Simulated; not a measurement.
Reactions of C2H4AlN, SMILES `N#C[CH2][AlH2]`.

Computed with an electronic-structure code on PBE0-D4/def2-TZVP structures; ΔE is electronic, products minus reactants. CCSD(T)/CBS is the MP2 limit (def2-TZVPP, def2-QZVPP) plus CCSD(T) − MP2 in def2-TZVPP, frozen cores. This one scheme is used for every species. For Ge outer-core shells are correlated without core-valence functions, which leaves a few kJ/mol of doubt a bond. Scalar relativity is left out up to krypton. Each species was taken in one conformer, which may not be the lowest. Close contacts that the SMILES don't draw, and that count in the energies: Al···S 2.51 Å in `N=CS[CH2][AlH2]`.

Problem. Order these by ΔE at CCSD(T)/CBS, lowest first. (Estimate.)
A. `N#C[CH2][AlH2]` + `[CH3][GeH2][CH3]` → `[CH3][GeH]([CH3])[C]#N` + `[CH3][AlH2]`
B. `N#C[CH2][AlH2]` + `NCS` → `NC[S][AlH2]` + `CC#N`
C. `N#C[CH2][AlH2]` + `BOB[SiH3]` → `BOB[SiH2][AlH2]` + `CC#N`
D. `N#C[CH2][AlH2]` + `CCO` → `CCOCC#N` + `[AlH3]`
E. `N#C[CH2][AlH2]` + `N=CS` → `N=CS[CH2][AlH2]` + `C#N`
F. `N#C[CH2][AlH2]` + `OC=S` → `[AlH2][O]C=S` + `CC#N`
G. `N#C[CH2][AlH2]` + `O[SiH2]S` → `[AlH2][O][SiH2]S` + `CC#N`
H. `N#C[CH2][AlH2]` + `NCN` → `NC[NH][AlH2]` + `CC#N`

Solution. G (-1.66 eV), F (-1.41 eV), B (-1.18 eV), H (-1.00 eV), A (-0.43 eV), C (-0.13 eV), E (+0.28 eV), D (+1.04 eV).

Largest T1 diagnostic: 0.018, for `[AlH2][O]C=S`.

Wall-clock times of runs on species here: PBE0-D4/def2-TZVP vibrational analysis (18 runs), 3.6 s to 4.2 min each. They ran on 2 to 4 threads of various AMD EPYC, Arm Neoverse and Intel Xeon processors (where recorded). Some shared hosts; development build.
